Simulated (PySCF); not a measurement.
C₄H₁₄AsB.
SMILES: `[BH3-][AsH2+][C@H](C)CC`

A PySCF run (density fitting, gas phase, GFN2-xTB geometry) gave HOMO -8.33 eV, LUMO 0.40 eV, dipole 4.94 D and E = -2418.073 Eh.

**Question.** Which of these levels was it?
A. PBE0/6-311G**
B. KT3/pcSseg-1
C. PBE0/pcSseg-0
D. PBE0/pcSseg-1
E. WP04/pcSseg-1

**Answer.** C. It is PBE0/pcSseg-0. All candidates on this geometry:

```
                                                  level and settings                                   kind  basis functions  SCF cycles      E (Eh)  HOMO (eV)  LUMO (eV)  dipole (D)
                                          KT3/pcSseg-1, grid level 3                                    GGA              196          12  -2432.7582      -7.04      -0.63        4.51
WP04/pcSseg-1, damping 0.2 at the start, DIIS from the seventh cycle  global hybrid fitted to proton shifts              196          14  -2438.2947      -9.36      -1.52        4.54
                   PBE0/6-311G**, fitting basis def2-universal-jkfit                          global hybrid              218          10  -2421.0454      -8.17       0.28        4.72
                                                       PBE0/pcSseg-1                          global hybrid              196          11  -2420.7760      -8.21       0.26        4.72
                                                       PBE0/pcSseg-0                          global hybrid               98          10  -2418.0728      -8.33       0.40        4.94
```

The nearest other candidate, by the summed differences of HOMO and LUMO, is PBE0/pcSseg-1: its HOMO differs by +0.12 eV and its LUMO by -0.14 eV. Cycle counts include a coarse-grid stage where the run had one. All basis functions are spherical, in the Pople sets too. KT3 and WP04 were designed for NMR shieldings or shifts; total energies of different functionals aren't comparable.

Shape of the structure used: `[BH3-:1][AsH2+:2][C@H:3]([CH3:4])[CH2:5][CH3:6]`: B1–As2–C3–C4 33°, As2–C3–C5–C6 52°.

Wall time of the runs with 20 atoms in the input: PBE0/pcSseg-0 NMR shielding, 19 s; PBE0/pcSseg-1 NMR shielding, 69 s; WP04/pcSseg-1 NMR shielding, 79 s; KT3/pcSseg-1 NMR shielding, 91 s; PBE0/6-311G** indirect spin-spin coupling, 2.2 min. They ran on one thread of Arm Neoverse N1 (where recorded). This isn't a like-for-like benchmark. Some hosts were shared, so the times are rough.
